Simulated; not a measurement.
Reactions of CH₃AlOS (`[OH][AlH][CH]=S`).

Gas-phase electronic energies from the program, PBE0-D4/def2-TZVP geometries. CCSD(T)/CBS is the MP2 limit (def2-TZVPP, def2-QZVPP) plus CCSD(T) − MP2 in def2-TZVPP, frozen cores. This one scheme is used for every species. def2 core potentials past Kr. For I outer-core shells are correlated without core-valence functions, which leaves a few kJ/mol of doubt a bond. Each species was taken in one conformer, which may not be the lowest.

| reaction | CCSD(T)/CBS(def2) (eV) |
| --- | --- |
| `[OH][AlH][CH]=S` + `NC(N)(F)F` → `[NH2][AlH][CH]=S` + `NC(O)(F)F` | ? |
| `[OH][AlH][CH]=S` + HI → `[OH][AlH][I]` + `C=S` | -1.55 |
| `[OH][AlH][CH]=S` + H₂ → `[OH][AlH2]` + `C=S` | ? |
| `[OH][AlH][CH]=S` + `C=CNC` → `C[NH][AlH][OH]` + `C=CC=S` | -1.28 |
| `[OH][AlH][CH]=S` + `C=O` → `O=[CH][AlH][OH]` + `C=S` | 0.31 |
| `[OH][AlH][CH]=S` + `N[SiH2][AlH2]` → `[OH][AlH][AlH2]` + `N[SiH2]C=S` | -0.04 |
| `[OH][AlH][CH]=S` + `C#COCC` → `C#CO[CH2][AlH][OH]` + `CC=S` | -0.10 |
| `[OH][AlH][CH]=S` + CH₃SH → `C[S][AlH][OH]` + `C=S` | ? |
| `[OH][AlH][CH]=S` + `O[SiH2]O` → `O[SiH2]OC=S` + `[OH][AlH2]` | 0.48 |
| `[OH][AlH][CH]=S` + `[SiH3]C#CS` → `[OH][AlH][C]#CS` + `[SiH3]C=S` | -0.20 |

Fill in the missing values. (Best estimate.)

Computed: `[OH][AlH][CH]=S` + `NC(N)(F)F` → `[NH2][AlH][CH]=S` + `NC(O)(F)F`: +0.55 eV; `[OH][AlH][CH]=S` + H₂ → `[OH][AlH2]` + `C=S`: -0.06 eV; `[OH][AlH][CH]=S` + CH₃SH → `C[S][AlH][OH]` + `C=S`: -1.03 eV.

Largest T1 diagnostic: 0.016, for `C=S`.

Wall-clock times of runs on species here (2 to 11 atoms): PBE0-D4/def2-TZVPP single point (27 runs), 0.05 to 4.7 s each; MP2/def2-QZVPP single point (21 runs), 4.9 to 31 s each; PBE0-D4/def2-TZVP relaxation (27 runs), 0.15 to 46 s each; PBE0-D4/def2-TZVP vibrational analysis (26 runs), 0.15 s to 2.7 min each. They ran on 2 to 4 threads of various AMD EPYC, Arm Neoverse and Intel Xeon processors (where recorded). Some hosts were shared with other jobs. The program was a development build.
